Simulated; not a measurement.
Removal energies from the meitnerium ion Mt5+, [Rn] 5f14 6d4, by Delta-SCF beside the eigenvalue of the level emptied. Calculated with a radial shooting solver on a logarithmic mesh with Libxc functionals: scalar-relativistic Kohn-Sham, PBE, spin-polarised, spherical densities, finite nucleus; Fermi nuclear charge, rms radius of each element as measured or else 0.836 A^(1/3) + 0.57 fm. Open shells are filled with parallel spins first.

| removed from | final configuration | Delta-SCF (eV) | -eigenvalue (eV) |
|---|---|---|---|
| 6d | [Rn] 5f14 6d3 | 66.860 | 60.355 |
| 6p | [Hg] 5f14 6p5 6d4 | 114.31 | 106.54 |
| 5f | [Rn] 5f13 6d4 | 119.28 | 108.35 |
| 6s | [Xe] 4f14 5d10 5f14 6s1 6p6 6d4 | 178.66 | 169.66 |

Timing: 5 timed runs behind this took 0.31 to 0.33 s of wall time each (median 0.32 s), on one thread (processor not recorded).
